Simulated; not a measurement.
All-electron atom: Np8+ in [Hg] 5f1 6p4. All-electron calculation, Dirac Kohn-Sham, LDA (Slater exchange, Perdew-Wang correlation), spin-unpolarised, spherical densities, point nucleus; open shells fill j = l - 1/2 first. Program: a radial shooting solver on a logarithmic mesh with Libxc functionals.

Unscreened Slater integrals over Kohn-Sham orbitals (hartree). Large and small components are both included. Empty in this configuration: 5f7/2.

integral           value
F0(5f5/2,5f5/2)  0.80355
F2(5f5/2,5f5/2)  0.41368
F4(5f5/2,5f5/2)  0.27473
F0(5f5/2,6p3/2)  0.63970
F2(5f5/2,6p3/2)  0.28692
G2(5f5/2,6p3/2)  0.16466
G4(5f5/2,6p3/2)  0.12888
F0(5f5/2,6p1/2)  0.68592
G2(5f5/2,6p1/2)  0.22297
F0(5f5/2,6s1/2)  0.71982
G3(5f5/2,6s1/2)  0.22191
F0(5f5/2,5f7/2)  0.79785
F2(5f5/2,5f7/2)  0.41085
F4(5f5/2,5f7/2)  0.27285
G2(5f5/2,5f7/2)  0.41035
G4(5f5/2,5f7/2)  0.27258
G6(5f5/2,5f7/2)  0.20174
F0(6p3/2,6p3/2)  0.56589
F2(6p3/2,6p3/2)  0.31292
F0(6p3/2,6p1/2)  0.59158
G2(6p3/2,6p1/2)  0.30898
F0(6p3/2,6s1/2)  0.60876
G1(6p3/2,6s1/2)  0.37156
F0(6p3/2,5f7/2)  0.63732
F2(6p3/2,5f7/2)  0.28885
G2(6p3/2,5f7/2)  0.16979
G4(6p3/2,5f7/2)  0.13222
F0(6p1/2,6p1/2)  0.62366
F0(6p1/2,6s1/2)  0.64546
G1(6p1/2,6s1/2)  0.44797
F0(6p1/2,5f7/2)  0.68290
G4(6p1/2,5f7/2)  0.17120
F0(6s1/2,6s1/2)  0.67079
F0(6s1/2,5f7/2)  0.71625
G3(6s1/2,5f7/2)  0.22574
F0(5f7/2,5f7/2)  0.79229
F2(5f7/2,5f7/2)  0.40825
F4(5f7/2,5f7/2)  0.27118
F6(5f7/2,5f7/2)  0.20071

The calculation behind this needed 0.18 s on one thread (processor not recorded).
